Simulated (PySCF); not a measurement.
Species: C6H9FO.
SMILES with atom numbers: `[CH:1]#[C:2][CH2:3][C@@H:4]([CH2:5][F:6])[O:7][CH3:8]` (hydrogens: H9 on C1; H10, H11 on C3; H12 on C4; H13, H14 on C5; H15, H16, H17 on C8)

The closed-shell SCF was solved with PySCF and density fitting under several settings on one GFN2-xTB geometry (grid level 2 and gas phase unless stated).

```
      settings  basis functions  SCF cycles     E (Eh)  HOMO (eV)  LUMO (eV)  dipole (D)
 PBE0/pcSseg-1              181          14  -408.5238      -7.53       1.04        0.46
PBE0/def2-SVPD              238          14  -408.2896      -7.64       0.72        0.60
```

Problem. Estimate the row for these settings: OPBE/def2-SVPD, grid level 3.

Solution. 
| settings | basis functions | SCF cycles | E (Eh) | HOMO (eV) | LUMO (eV) | dipole (D) |
| --- | --- | --- | --- | --- | --- | --- |
| OPBE/def2-SVPD, grid level 3 | 238 | 16 | -408.5583 | -6.04 | -0.04 | 0.58 |

Problem. Over all rows, what range does the HOMO–LUMO gap span?

Solution. From 6.00 eV (OPBE/def2-SVPD, grid level 3) to 8.57 eV (PBE0/pcSseg-1). The functional of the narrowest has no exact exchange, that of the widest 25 % exact exchange.

Problem. Compare two rows with the functional PBE0: PBE0/pcSseg-1 and PBE0/def2-SVPD. Which energy is lower, and by how much?

Solution. PBE0/pcSseg-1 (181 functions) lies 0.2342 Eh or 147 kcal/mol below PBE0/def2-SVPD (238 functions). The smaller set gives the lower energy; the two sets aren't nested, so the variational bound doesn't order them by size.

Whole jobs, the steps after the SCF included, on an x86-64 server with one thread, shared host:

```tsv
settings	work after the SCF	wall time
PBE0/pcSseg-1	shieldings, charges and field gradients, density and orbital grids written	43 s
PBE0/def2-SVPD	6 singlets by full TDDFT, 2 Tamm–Dancoff triplets, polarisability, density and orbital grids written	64 s
OPBE/def2-SVPD, grid level 3	1 singlet by full TDDFT, 5 Tamm–Dancoff triplets, polarisability	79 s
```

Cycle counts include a coarse-grid stage where the run had one.

Shape of the structure used: `[CH:1]#[C:2][CH2:3][C@@H:4]([CH2:5][F:6])[O:7][CH3:8]`: C2–C3–C4–C5 67°, C3–C4–C5–F6 -156°, C3–C4–O7–C8 168°.

One conformer stands for the species.
